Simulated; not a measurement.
Values are calculated unless marked as measured or tabulated.
Species: neutral moscovium. Configuration: [Rn] 5f14 6d10 7s1.5 7p3 7d0.5 (fractional occupations, a model configuration). Code: a radial shooting solver on a logarithmic mesh with Libxc functionals. Model: scalar-relativistic Kohn-Sham, LDA (Slater exchange, Perdew-Wang correlation), spin-unpolarised, spherical densities, finite nucleus; Fermi nuclear charge, rms radius 6.1 fm (estimated from 0.836 A^(1/3) + 0.57 fm).

Unscreened Slater integrals over Kohn-Sham orbitals (eV).

integral      value
F0(7d,7d)    2.1598
F2(7d,7d)    1.0261
F4(7d,7d)   0.64488
F0(7d,7p)    2.9537
F2(7d,7p)   0.63030
G1(7d,7p)   0.39641
G3(7d,7p)   0.24252
F0(7d,7s)    2.9930
G2(7d,7s)  0.054060
F0(7d,6d)    3.0089
F2(7d,6d)   0.20801
F4(7d,6d)  0.056738
G0(7d,6d)  0.023808
G2(7d,6d)  0.030053
G4(7d,6d)  0.024696
F0(7p,7p)    7.9916
F2(7p,7p)    4.3179
F0(7p,7s)    9.3083
G1(7p,7s)    4.4239
F0(7p,6d)    9.8334
F2(7p,6d)    3.2938
G1(7p,6d)    1.4088
G3(7p,6d)    1.1370
F0(7s,7s)    12.079
F0(7s,6d)    13.645
G2(7s,6d)    4.5823
F0(6d,6d)    16.797
F2(6d,6d)    9.0032
F4(6d,6d)    6.0841

Derived for the open shells (J is the average intra-shell exchange parameter used in DFT+U). 7p: J = F2/5 = 0.8636 eV. 7d: Racah B = F2/49 - 5 F4/441 = 0.01363 eV, C = 35 F4/441 = 0.05118 eV, C/B = 3.76, F4/F2 = 0.628, J = (F2 + F4)/14 = 0.1194 eV.

Timing: the run behind this took 0.24 s of wall time on one thread (processor not recorded).
